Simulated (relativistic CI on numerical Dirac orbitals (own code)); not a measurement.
Computed by Dirac-Coulomb-Breit CI, separate exchange-only KLI orbitals for each configuration, model QED, unscaled Slater integrals (own radial code, finite nucleus).

The strongest absorption lines from the ground level of an ion, among the configurations computed and to levels below about 545 eV (vacuum wavelength in nm, gf): 2.2963 (0.15), 2.3549 (0.0034), 2.3615 (0.024), 2.3624 (0.0021), 2.3843 (9.2), 2.4997 (4), 2.5331 (0.042), 2.5467 (0.25).

Which ion is it?
A. No45+
B. Og61+
C. Ds53+
D. Sg49+

C. Ds53+ has 57 electrons and the ground level 4s2 4p6 4d10 4f11 4I°_15/2; the strongest line goes to 4s2 4p6 4d9 4f12 4H_13/2. The pattern of lines fixes the number of electrons, and along that sequence the line energies rise steadily with the charge (about as its square where n changes within one kind of shell, about linearly where n is kept but much faster in heavy ions where fine structure, which grows about as Z⁴, sets the gap, and irregularly where shells cross), which fixes Z. Configurations outside the model, such as inner-shell arrays, can give stronger lines. At this charge energies of transitions that change n are usually good to better than 1 %, and those within a shell (Δn = 0) to a few per cent.

LS names give the leading component of a level, which can be under half, so a name can repeat, a term be missing and a line seem to break the LS rules.

Cost: the run behind this took 3.3 s of wall time on one thread (processor not recorded).
